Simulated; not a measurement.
Results of a calculation; reference values are marked as such.
Task: Fr2+, configuration [Hg] 6p5. Level of theory: Dirac Kohn-Sham, PBE, spin-unpolarised, spherical densities, finite nucleus; open shells fill j = l - 1/2 first; Fermi nuclear charge, rms radius 5.6951 fm (a radial shooting solver on a logarithmic mesh with Libxc functionals). Some entries of the table are withheld. Estimate them.

orbital  occ.  eigenvalue (Ry)  <1/r> (bohr^-1)  r(max) (bohr)
1s1/2       2        -7431.941            111.3       0.008954
2s1/2       2        -1359.292            27.82        0.05277
2p1/2       2        -1309.210            27.79        0.03816
2p3/2       4        -1095.420            21.36        0.04646
3s1/2       2        -336.1186            10.17         0.1486
3p1/2       2        -313.1943            10.09         0.1380
3p3/2       4        -264.6853            8.398         0.1546
3d3/2       4        -227.3121            8.300         0.1195
3d5/2       6        -217.2020            7.941         0.1239
4s1/2       2        -82.18201            4.345         0.3322
4p1/2       2              (1)            4.237         0.3288
4p3/2       4              (2)            3.654         0.3617
4d3/2       4        -43.21713            3.467         0.3509
4d5/2       6        -40.93355            3.341         0.3606
4f5/2       6        -19.34902              (3)         0.3122
4f7/2       8        -18.78898              (4)         0.3165
5s1/2       2        -17.37572            1.873         0.7052
5p1/2       2        -13.63286            1.758         0.7313
5p3/2       4        -11.00386            1.545         0.8044
5d3/2       4         -5.58947            1.302         0.8931
5d5/2       6         -5.22371            1.256         0.9190
6s1/2       2         -3.19130           0.7527          1.575
6p1/2       2         -2.22901           0.6523          1.758
6p3/2       3         -1.85961           0.5731          1.965

Result: 
(1) 4p1/2 eigenvalue (Ry): -72.00097
(2) 4p3/2 eigenvalue (Ry): -59.72996
(3) 4f5/2 <1/r> (bohr^-1): 3.044
(4) 4f7/2 <1/r> (bohr^-1): 2.996

Time and hardware: the run behind this took 0.16 s (wall time) on one thread (processor not recorded).
